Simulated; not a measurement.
PBE against CCSD(T) for CH2S. Each level is taken at its own relaxed geometries (where no basis is named, def2-TZVP; correlated levels with the program's default frozen cores; DFT functionals carry a dispersion term only where D3 is named; B3LYP without a tag has the VWN-RPA local term).

The structure compared is the lowest at CCSD(T) among those that both levels reach and that pass the checks made (modes over 15 cm⁻¹, clear bonding, no singlet with degenerate open orbitals and, where defined, T1 under 0.022 for singlets or 0.03 for open shells and <S²> within 0.1 of the pure value). Its geometry at PBE:

```xyz
4

C     -0.1068     0.0187    -0.0206
S      1.4547    -0.2551     0.2806
H     -0.4429     0.8290    -0.6820
H     -0.9051    -0.5926     0.4219
```
Charge 0, spin multiplicity 1.

```json
[
 {"quantity": "triplet above singlet (kcal/mol)", "B3LYP/6-31G*": "40.0", "PBE": "38.5", "r2SCAN": "33.8", "r2SCANh": "-", "PBE0": "36.0", "CAM-B3LYP": "36.8", "CCSD(T)": "(withheld)"},
 {"quantity": "mean C–H bond of the singlet (Å)", "B3LYP/6-31G*": "1.093", "PBE": "1.099", "r2SCAN": "1.091", "r2SCANh": "1.089", "PBE0": "1.090", "CAM-B3LYP": "1.087", "CCSD(T)": "(withheld)"},
 {"quantity": "mean S–C bond of the singlet (Å)", "B3LYP/6-31G*": "1.618", "PBE": "1.614", "r2SCAN": "1.605", "r2SCANh": "1.601", "PBE0": "1.599", "CAM-B3LYP": "1.596", "CCSD(T)": "(withheld)"},
 {"quantity": "highest mode of the singlet (cm⁻¹)", "B3LYP/6-31G*": "3174", "PBE": "3060", "r2SCAN": "3126", "r2SCANh": "3156", "PBE0": "3162", "CAM-B3LYP": "3176", "CCSD(T)": "(withheld)"},
 {"quantity": "harmonic zero-point energy of the singlet (kcal/mol)", "B3LYP/6-31G*": "15.62", "PBE": "15.02", "r2SCAN": "15.43", "r2SCANh": "15.59", "PBE0": "15.56", "CAM-B3LYP": "15.68", "CCSD(T)": "(withheld)"}
]
```

### Question
Estimate the withheld CCSD(T) values from the levels shown.

### Answer

- triplet above singlet (kcal/mol), CCSD(T): 42.3
- mean C–H bond of the singlet (Å), CCSD(T): 1.091
- mean S–C bond of the singlet (Å), CCSD(T): 1.618
- highest mode of the singlet (cm⁻¹), CCSD(T): 3162
- harmonic zero-point energy of the singlet (kcal/mol), CCSD(T): 15.46

PBE − CCSD(T): triplet above singlet (kcal/mol) -3.8; mean C–H bond of the singlet (Å) +0.008; mean S–C bond of the singlet (Å) -0.004; highest mode of the singlet (cm⁻¹) -103; harmonic zero-point energy of the singlet (kcal/mol) -0.44.

A dash: that level gave no like point that passes the checks.

Energy differences are electronic, without zero-point terms. Open shells are unrestricted. Singlets are restricted at CCSD(T). Singlets are unrestricted at B3LYP/6-31G*, PBE, r2SCAN, PBE0, CAM-B3LYP, r2SCANh. CCSD(T) started from a stationary point reached with r2SCANh/def2-TZVP. Only some starts were tried; other isomers or loose complexes may lie lower. Modes are matched by rank, not by symmetry. The multiplicity alone is fixed; the levels may sit in different spatial states. 

CCSD(T) is a level with limits of its own, so these are differences from it and not errors. Differences are taken before rounding.
Like structures have the same bonds, angles within 12° and torsions within 30°; open shells and d-metal species must also agree within 0.045 Å and 12 % in the top mode, and such a diatomic may not be both longer by over 0.015 Å and stiffer by over 3 % at one level, to screen out the grossest mismatches of electronic state.
CCSD(T): The log notes that the restricted HF determinant, a minimum among restricted ones, is lowered by spin polarisation, as is common in HF with low-lying triplets, stretched bonds or diradicals.
Bonds are judged by distance (1.2 times the sum of covalent radii, 1.32 for bridging hydrogen, 1.5 where pieces are held stiffly; atoms across a flat four-ring of two O, N, S or halogen bridges, and doubly bridged s-block atoms, are not joined).
